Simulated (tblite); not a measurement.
Task: Give a GFN2-xTB geometry of InChI=1S/C6H12N/c1-5(2)4-6(3)7/h4-5,7H,1-3H3/b7-6+. (Doublet state.)

Result: 
```
atom  x, y, z in Å
C1     2.5673   -0.7227   -0.9675
C2     1.5033   -0.0326   -0.1427
N3     1.7859    0.6862    0.9034
C4     0.1647   -0.1767   -0.5166
C5    -0.9596    0.4205    0.2427
C6    -1.6787   -0.6834    1.0356
C7    -1.9458    1.1102   -0.7027
H8     2.1465   -1.2095   -1.8431
H9     3.3131    0.0029   -1.2919
H10    3.0720   -1.4727   -0.3581
H11    2.7808    0.7277    1.1112
H12   -0.0789   -0.7763   -1.3818
H13   -0.5459    1.1442    0.9491
H14   -2.5102   -0.2585    1.5924
H15   -2.0627   -1.4470    0.3622
H16   -0.9901   -1.1483    1.7358
H17   -1.4461    1.8950   -1.2649
H18   -2.3669    0.3944   -1.4059
H19   -2.7587    1.5558   -0.1348
```

Any rigid rotation of these coordinates is as good. Atoms count from 1 in this order. C2 (carbon bonded to 2 C and N) is planar (angles 122.5°, 118.7° and 118.7°, sum 360.0°, 0.00 Å off the plane of its three neighbours). Of the pairs four or more bonds apart, N3···H13 is among the closest relative to their van der Waals radii: 2.38 Å, 86 % of the sum of Bondi's values. C4 (carbon bonded to 2 C and H) is planar (angles 123.2°, 119.2° and 117.6°, sum 360.0°, 0.01 Å off the plane of its three neighbours). The C–C distances run from 1.397 Å (C2–C4, drawn single in one of several resonance forms) to 1.538 Å (C5–C6, drawn single), a spread of 0.141 Å.

Bonds between heavy atoms (Å): C1–C2 1.513, C2=N3 1.300, C2–C4 1.397, C4–C5 1.482, C5–C6 1.538, C5–C7 1.530.

Computed geometry: GFN2-xTB, gas phase. This method treats the open shell by occupation alone, without spin polarisation.

Point group: C1 (no symmetry element, even within 0.4 Å). Its lowest GFN2-xTB frequency is 18i cm⁻¹, too small to tell a flat minimum from a shallow saddle. Torsions: C1–C2–C4–C5 178°, C2–C4–C5–C6 -105°. 3 starts were optimised and ended at 0.00, 0.08 and 2.36 kcal/mol (GFN2-xTB); the lowest of these is shown.

Time: 0.25 s wall. Hardware: one thread, Arm Neoverse V2 (aarch64), on a shared host. These figures are those of the optimisation.

One conformer stands for the species.
